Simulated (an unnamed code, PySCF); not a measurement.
Breaking the Ga1–H2 bond in FGaH4O (SMILES O.[F][GaH2]) (multiplicity 1 held, fragments rigid). Energies count from the point at 1.557 Å.
Geometry at that point (charge 0, multiplicity 1):
| atom | x (Å) | y (Å) | z (Å) |
|---|---|---|---|
| Ga | 0.3546 | -0.4193 | -0.0457 |
| H | 0.6278 | -1.1926 | 1.2783 |
| H | 1.2666 | -0.1870 | -1.2956 |
| F | -1.4140 | -0.2832 | -0.4327 |
| O | 0.0384 | 1.6280 | 0.6115 |
| H | -0.9085 | 1.5997 | 0.3859 |
| H | 0.4416 | 2.3020 | 0.0500 |

R- and RO- levels are restricted; in cc, def2 and unpolarised 6-31G sets they are followed outwards from rest. Unrestricted levels (U-) break spin symmetry where that is lower. Levels need not reach the same state.

Rows in 3-21G carry no dispersion term and start afresh at each structure; the Pople sets are all-electron and without relativity.

Programs: unnamed code (Gaussian orbitals); PySCF for 3-21G rows. Each number belongs to the level named beside it.

### Question
One of these levels gives 167.68 kcal/mol for the energy at R = 4.984 Å. Which?
A) U-PBE/cc-pVTZ
B) R-HF/3-21G
C) R-PBE/cc-pVTZ

### Answer
B, R-HF/3-21G. The others give 105.83 (R-PBE/cc-pVTZ), 81.72 (U-PBE/cc-pVTZ)

Doubts at one or more of the structures used: a restricted determinant that unrestricted orbitals would lower (R-HF/3-21G, R-PBE/cc-pVTZ); a spin-contaminated determinant (U-PBE/cc-pVTZ).

The unnamed code is a program for electronic structure.
